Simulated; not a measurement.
Reaction (substitution at a C–Al bond): `CO[CH2][AlH][CH3]` + H₂S → `COCS` + `[CH3][AlH2]`

Isolated molecules relaxed with PBE0-D4/def2-TZVP; ΔE leaves out vibrations. CBS: MP2 limit from def2 TZ/QZ plus the TZ coupled-cluster correction, frozen cores. This one scheme is used for every species. Functionals use def2-TZVPP. Each species was taken in one conformer, which may not be the lowest.

(1) Is it downhill or uphill in electronic energy at CCSD(T)/CBS, and by how much? (Estimate.)

(2) What do these levels give: PBE0-D4, ωB97X-V, ωB97M-V, B2PLYP, PBE, PBE0, MP2/def2-TZVPP, SCS-MP2/def2-TZVPP, CCSD/def2-TZVPP, HF/def2-QZVPP, SCS-MP2/def2-QZVPP, HF/CBS(def2)? (Best estimate.)

Largest T1 diagnostic among the species: 0.011.

Answers

(1) The calculation gave: Uphill: ΔE = +0.16 eV.

(2) The program gave: PBE0-D4 0.15, ωB97X-V 0.14, ωB97M-V 0.18, B2PLYP 0.14, PBE 0.13, PBE0 0.13, MP2/def2-TZVPP 0.15, SCS-MP2/def2-TZVPP 0.13, CCSD/def2-TZVPP 0.17, HF/def2-QZVPP 0.07, SCS-MP2/def2-QZVPP 0.13, HF/CBS(def2) 0.07 eV.

In def2-TZVPP, CCSD(T) changes the Hartree–Fock value by +0.10 eV (the triples alone add −0.00 eV) and MP2 changes it by +0.08 eV.

Wall times of runs on species here (3 to 14 atoms): PBE0-D4/def2-TZVPP single point (4 runs), 0.25 to 3.7 s each; PBE0-D4/def2-TZVP vibrational analysis (3 runs), 2.9 s to 3.9 min each. They ran on 2 to 4 threads of AMD EPYC 7R13 or Arm Neoverse V1 (where recorded). Some hosts were shared, and the program was a development build.
